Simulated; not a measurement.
Ge₅C⁺. The state is a doublet with charge 1. Geometry PBE-D4/def2-SVP, that of the neutral singlet; atoms count from 1.

```xyz
6

Ge   -0.6191    0.7706    1.6725
Ge   -0.9197   -1.6568    0.4441
Ge    0.4181    1.7871   -0.6478
Ge    1.4579   -0.3781    0.5927
Ge    0.3938   -0.7125   -1.7641
C    -0.7309    0.1897   -0.2974
```

The structure comes from a short search, and lower isomers may exist.

(1) Estimate the Mulliken populations from the PBE0/def2-TZVP orbitals of the program.

(2) Where does the spin sit?

(3) And the Mayer bond orders between bonded heavy atoms (over 0.3)?

Results:

(1) 
| atom | charge (e) | spin (α − β) |
| --- | --- | --- |
| Ge1 | 0.35 | 0.35 |
| Ge2 | 0.25 | -0.03 |
| Ge3 | 0.25 | -0.03 |
| Ge4 | 0.11 | 0.40 |
| Ge5 | 0.35 | 0.35 |
| C6 | -0.32 | -0.05 |
Mulliken values and Mayer orders depend strongly on the basis.

(2) Summed by element: Ge 1.05, C -0.05, of 1 unpaired in all. Largest on single atoms: Ge4 0.40, Ge5 0.35, Ge1 0.35.

(3) Ge1–Ge2 0.41 (2.74 Å); Ge1–Ge3 0.41 (2.74 Å); Ge1–Ge4 0.52 (2.61 Å); Ge1–C6 0.68 (2.06 Å); Ge2–Ge4 0.52 (2.70 Å); Ge2–Ge5 0.41 (2.74 Å); Ge2–C6 0.73 (2.00 Å); Ge3–Ge4 0.52 (2.70 Å); Ge3–Ge5 0.41 (2.74 Å); Ge3–C6 0.73 (2.00 Å); Ge4–Ge5 0.52 (2.61 Å); Ge5–C6 0.68 (2.06 Å). Values over 0.3 also appear between atoms too far apart for a bond (Ge1–Ge5 0.38 at 3.88 Å; Ge2–Ge3 0.35 at 3.85 Å; Ge4–C6 0.46 at 2.43 Å); they arise where an orbital or an unpaired electron spreads over both atoms.
